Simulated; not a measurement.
The numbers below are computed, except where a source is named.
Dispersion coefficients C6 (hartree bohr^6) between ground-configuration atoms and ions, from the Casimir-Polder integral (3/pi) of alpha_A(iw) alpha_B(iw). Level of theory: scalar-relativistic Kohn-Sham, LDA (Slater exchange, Perdew-Wang correlation), spin-polarised, spherical densities, finite nucleus; open shells are filled with parallel spins first; Fermi nuclear charge, rms radius of each element as measured or else 0.836 A^(1/3) + 0.57 fm (a radial shooting solver on a logarithmic mesh with Libxc functionals). Response by self-consistent Sternheimer equations with the Hartree and adiabatic LDA kernel, the relativistic mass of each level held fixed and spin-orbit coupling left out.

\begin{tabular}{lrrrrrrr}
C6 & Ne & Ne+ & Ne2+ & Ne3+ & Ne4+ & Ne5+ & Ne6+ \\ \hline
Ne & 7.409 &  &  &  &  &  &  \\
Ne+ & 4.214 & 2.476 &  &  &  &  &  \\
Ne2+ & 2.772 & 1.651 & 1.108 &  &  &  &  \\
Ne3+ & 2.047 & 1.215 & 0.8153 & 0.6008 &  &  &  \\
Ne4+ & 1.603 & 0.9427 & 0.6304 & 0.4651 & 0.3609 &  &  \\
Ne5+ & 1.324 & 0.7661 & 0.5086 & 0.3757 & 0.2928 & 0.2396 &  \\
Ne6+ & 1.165 & 0.6585 & 0.4322 & 0.3197 & 0.2509 & 0.2079 & 0.1839 \\
\end{tabular}

Static polarisabilities (bohr^3): Ne ([Ne]) 3.057, Ne+ ([He] 2s2 2p5) 1.408, Ne2+ ([He] 2s2 2p4) 0.8725, Ne3+ ([He] 2s2 2p3) 0.6753, Ne4+ ([He] 2s2 2p2) 0.5581, Ne5+ ([He] 2s2 2p1) 0.4990, Ne6+ ([He] 2s2) 0.4891. The combination rule 2 Ca Cb / ((alpha_b/alpha_a) Ca + (alpha_a/alpha_b) Cb) gives 0.2523 for Ne6+-Ne4+, against 0.2509 from the integral.

Timing: 7 timed runs behind this needed 0.18 to 3.8 s of wall time each (median 0.26 s), on one thread (processor not recorded).
